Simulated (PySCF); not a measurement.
A PySCF script (with the pyscf-properties extension) for the NMR shieldings of SMILES C#C[C@H]([AlH2])BBC(C)C, C₆H₁₃AlB₂, on a GFN2-xTB geometry:

```python
import basis_set_exchange as bse
import numpy as np
from pyscf import gto, dft
from pyscf.prop import nmr

atoms = """
C     4.331880    0.927750    0.168419
C     3.165351    0.796508    0.450293
C     1.761540    0.612649    0.738657
Al    1.994566   -1.275289    0.010304
B     0.706540    1.237401   -0.192956
B    -0.871879    1.287806    0.236532
C    -1.745537   -0.047102    0.210611
C    -1.238356   -1.146753   -0.726160
C    -3.243505    0.168666   -0.040911
H     5.339249    1.140520   -0.037542
H     1.576566    0.615879    1.818171
H     1.614104   -2.506422    0.874201
H     2.742235   -1.579270   -1.303874
H     1.086907    1.576501   -1.259694
H    -1.434802    2.242024    0.632163
H    -1.642082   -0.427806    1.239562
H    -0.171619   -1.368971   -0.535453
H    -1.329539   -0.835614   -1.765494
H    -1.799465   -2.071764   -0.595719
H    -3.796473   -0.764707    0.061802
H    -3.651359    0.889038    0.663320
H    -3.404732    0.548342   -1.047865
"""
names = dict.fromkeys(["C", "Al", "B", "H"], "pcSseg-1")
basis = {el: gto.basis.parse(bse.get_basis(n, elements=[el], fmt="nwchem")) for el, n in names.items()}
mol = gto.M(atom=atoms, basis=basis, charge=0, verbose=0)
mf = dft.RKS(mol, xc="PBE0")
mf.grids.level = 2
mf.grids.alignment = dft.numint.BLKSIZE   # the property module wants whole blocks of grid points
mf.conv_tol = 1e-9
mf.kernel()

calc = nmr.RKS(mf)   # GIAO
C = mf.mo_coeff
Co = C[:, mf.mo_occ > 0]
resp = mf.gen_response(singlet=True, hermi=2)
def vind(x):   # induced exchange potential for any number of trial vectors
    d = np.einsum("pi,xij,qj->xpq", C, 2 * x.reshape(-1, C.shape[1], Co.shape[1]), Co, optimize=True)
    return np.einsum("xpq,pi,qj->xij", resp(d - d.transpose(0, 2, 1)), C, Co, optimize=True).ravel()
mo1, _ = nmr.rhf.solve_mo1(calc, with_cphf=vind)
sigma = calc.kernel(mo1)
for i, s in enumerate(sigma):   # ppm
    w = np.linalg.eigvalsh((s + s.T) / 2)
    print("%2d %-2s iso %8.1f  s11 %8.1f  s22 %8.1f  s33 %8.1f" % (i, mol.atom_pure_symbol(i), w.mean(), *w))
```

**Question.** Give the expected output.

**Answer.** 
```
 0 C  iso     99.3  s11     35.0  s22     47.8  s33    215.0
 1 C  iso     98.7  s11     -6.9  s22     12.4  s33    290.6
 2 C  iso    142.9  s11     84.6  s22    154.7  s33    189.3
 3 Al iso    368.7  s11    292.4  s22    362.6  s33    451.2
 4 B  iso     17.9  s11    -71.6  s22     -0.8  s33    126.3
 5 B  iso     -5.7  s11   -111.5  s22    -23.0  s33    117.2
 6 C  iso    147.4  s11    121.3  s22    150.0  s33    170.8
 7 C  iso    154.1  s11    130.7  s22    157.0  s33    174.6
 8 C  iso    163.7  s11    139.2  s22    165.6  s33    186.3
 9 H  iso     29.1  s11     24.7  s22     24.9  s33     37.6
10 H  iso     27.9  s11     23.5  s22     29.2  s33     30.9
11 H  iso     26.7  s11     23.6  s22     25.1  s33     31.4
12 H  iso     26.8  s11     24.0  s22     25.5  s33     30.9
13 H  iso     23.2  s11     14.1  s22     26.3  s33     29.2
14 H  iso     22.3  s11     12.2  s22     26.3  s33     28.6
15 H  iso     30.4  s11     24.3  s22     31.8  s33     35.0
16 H  iso     31.5  s11     26.0  s22     30.2  s33     38.4
17 H  iso     30.1  s11     27.1  s22     29.0  s33     34.3
18 H  iso     30.0  s11     25.9  s22     28.9  s33     35.2
19 H  iso     30.6  s11     26.3  s22     29.1  s33     36.5
20 H  iso     30.0  s11     25.9  s22     27.4  s33     36.7
21 H  iso     30.6  s11     27.0  s22     28.7  s33     36.0
```

These numbers come from an equivalent density-fitted implementation of the same equations, which agrees with the script to about 0.01 ppm for H and up to a few tenths of a ppm for heavy atoms, so last digits may differ.

Size and cost of the density-fitted run: 225 basis functions, 87 s wall time on 1 thread of an Arm Neoverse N1, shared host; peak memory 1.1 GiB.
